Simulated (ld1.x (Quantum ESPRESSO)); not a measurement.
## Logarithmic derivatives: neptunium, TM

| Quantity | Value |
| --- | --- |
| Element | Np |
| Generator | ld1.x (Quantum ESPRESSO) 7.5 |
| Type | norm-conserving Troullier–Martins (Kleinman–Bylander form) |
| Functional | PBE |
| Relativity | fully relativistic |
| Frozen core | [Xe] 4f14 5d10 6s2 |
| Valence charge | 13 |
| Reference configuration | 5f4 6p6 6d1 7s1 7p0 (charge +1) |
| Partial waves | 7s (bound): rc 2.95 bohr; 6d (bound): rc 2.25 bohr; 5f (bound): rc 1.10 bohr; 6p (bound): rc 2.95 bohr |
| Local potential | the p channel |
| Core correction | none |

Open shells are filled in proportion to 2j + 1 (rel_dist='average').

The phase is arctan(r·u′/u) with u = r·R(r), unwrapped; energies in Ry, scanned from -4 to 5 Ry. A pole is an energy at which the radial function vanishes at the test radius. The pseudo phase is shifted by a multiple of π to meet the all-electron one at the reference energy, and phase errors are pseudo minus all-electron; the curves can meet again beyond the range given. Levels narrower than the energy grid can be missing from the lists of poles.

```
channel  radius (bohr)  reference energy (Ry)  poles, all-electron      poles, pseudo  unbroken range about the reference energy with phases within 0.05 rad  phase error 1 Ry above the reference energy (rad)
      s           3.19                  -0.69                 1.40  -1.76, 1.20, 4.84                                                            -1.6 to 1.7                                             -0.006
   p1/2           3.19                  -2.75          -2.67, 2.39        -2.11, 2.03                                       not even at the reference energy                                             -3.051
   p3/2           3.19                  -2.04          -1.86, 3.25        -2.11, 2.03                                       not even at the reference energy                                             -0.073
   d3/2           3.19                  -0.61                 0.11         0.09, 4.50                                                              below 1.3                                             -0.008
   d5/2           3.19                  -0.56                 0.24         0.22, 4.56                                                              below 1.4                                             -0.009
   f5/2           3.19                  -0.80          -0.73, 2.94        -0.73, 3.02                                                              below 0.5                                             -0.022
   f7/2           3.19                  -0.72          -0.65, 3.00        -0.65, 3.07                                                              below 0.5                                             -0.024
```

An occupied level of the Bessel-basis test differs from the generator's by 0.72 Ry, so cutoffs and ghosts were not judged. The potential misses its own reference levels by up to 6.8 eV, so it is not fit for use.

Phases in the f7/2 channel:

```
E (Ry)  all-electron  pseudo
 -4.00         1.414   1.414
 -3.52         1.403   1.403
 -3.04         1.390   1.390
 -2.56         1.374   1.373
 -2.08         1.350   1.349
 -1.60         1.314   1.312
 -1.12         1.226   1.222
 -0.64        -1.588  -1.590
 -0.16        -1.871  -1.881
  0.32        -2.052  -2.080
  0.80        -2.553  -2.667
  1.28        -3.875  -3.978
  1.76        -4.416  -4.438
  2.24        -4.588  -4.592
  2.72        -4.675  -4.672
  3.20        -4.736  -4.726
  3.68        -4.789  -4.771
  4.16        -4.851  -4.816
  4.64        -4.945  -4.871
```

Timing: the run behind this took 3.9 s (wall time) on one thread (processor not recorded).
